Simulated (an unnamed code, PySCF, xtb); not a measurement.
Dimer: NH3 (SMILES N) (first 4 atoms) with CHF3 (SMILES FC(F)F); geometry from B3LYP-D3(BJ)/def2-TZVP, rigid monomers moved along the line of their centres of mass till N1···H9 is 3.17 Å.
(charge 0, multiplicity 1):
```xyz
9

N     -0.07332    -0.09998     0.02945
H      0.71955    -0.60630    -0.34933
H     -0.91135    -0.58100    -0.27843
H     -0.07790     0.81735    -0.40295
F      1.32171     0.53358     4.69326
C      0.09863     0.15625     4.27735
F     -0.79106     1.05306     4.74157
F     -0.18103    -1.03361     4.84071
H      0.05789     0.09252     3.18791
```

Counterpoise-corrected where a basis set is named; no monomer relaxation.

Rows in 6-31G* carry no dispersion term and start afresh at each structure (6-31G* with six Cartesian d functions). MP2/6-31G* freezes PySCF's default core.

The values were computed with the unnamed code (Gaussian basis) for Hartree–Fock, density functionals and correlated methods; PySCF for 6-31G* rows, the dispersion terms; xtb for the GFN methods. Each number belongs to the level named beside it.

### Question
What interaction energy does MP2/6-31G* give?

### Answer
-2.7 kcal/mol

### Question
Estimate the interaction energy that r2SCAN-D4/def2-TZVPPD returns for this input.

### Answer
-2.4 kcal/mol

### Question
Predict the interaction energy from GFN-FF.

### Answer
-1.9 kcal/mol

The unnamed code is an electronic-structure program.
